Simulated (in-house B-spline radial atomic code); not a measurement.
**Removing one electron from U LXV (U64+)**

Closed shell [Ar] 3d10. Computed with an all-electron radial atomic-structure program (B-spline basis): Koopmans values of Dirac-Hartree-Fock plus a diagonal self-energy, in second order or with its direct term screened (direct RPA, with the hole-particle interaction, or full time-dependent Hartree-Fock), linearised in energy; no-pair Dirac-Coulomb Hamiltonian, finite nucleus. Shifts add to the Koopmans value (the ΔSCF shift is orbital relaxation alone); the final value takes TDHF screening with Breit and QED.

Command:
```bash
python run_mb.py task.json out
```
Settings (nuclear radius in fm, box in bohr, cutoff in hartree):
```
basis_form          2
Z                   92
core_configuration  [Ar] 3d10
rms_radius          5.8571
mass_number         238
speed_of_light      137.036
box_radius          2.141
lmax                7
intervals           55
virtual_cutoff      33856.0
```

Cost of the run: 29 s on 1 thread of Arm Neoverse N1 (shared host).

Energies in eV:

```
subshell  Koopmans  ΔSCF shift  second order  direct RPA  hole-particle    TDHF  Breit + QED    final
   3d5/2   7403.45      -3.804             ?           ?              ?       ?            ?        ?
   3d3/2   7596.45      -4.318        -2.708      -2.085         -2.296  -2.329      -10.124  7584.00
   3p3/2   8116.96      -2.852        -4.388      -3.660         -3.920  -3.952      -13.514  8099.50
   3p1/2   9058.80      -3.922        -6.813      -5.611         -6.069  -6.126      -23.702  9028.97
   3s1/2   9403.22      -3.131        -7.076      -5.936         -6.409  -6.460      -24.471  9372.29
```

Q: What does the self-energy do to 3d5/2?

A: It shifts the removal energy by -2.230 eV in second order, -1.696 with direct RPA, -1.884 with the hole-particle term and -1.911 with TDHF screening (quasi-particle weight 0.999); Breit and QED add -7.371 eV. The final value is 7394.17 eV, against 7393 ± 24 eV (NIST, tabulated theory).
